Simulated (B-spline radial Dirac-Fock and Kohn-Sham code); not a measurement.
Model: ΔSCF Dirac-Fock with Breit, self-energy and vacuum polarisation, finite nucleus, configuration average. Program: a radial finite-basis atomic code. Free atoms and ions in their tabulated ground configurations, energies from the vacuum level.

Q: Order these levels by binding energy, lowest first.
A. Mt⁴⁺ 4f5/2
B. Rn⁶⁺ 4p3/2
C. Ac²⁺ 4d3/2
D. Db⁴⁺ 5s
E. Sm⁷⁺ 3p3/2
F. Pm⁵⁺ 3p3/2

A: D (621.5 eV), C (703.4 eV), B (878.0 eV), A (956.6 eV), F (1441.8 eV), E (1539.9 eV).

Values without a named source are computed, but for edge energies of neutral atoms, which are taken from tables.
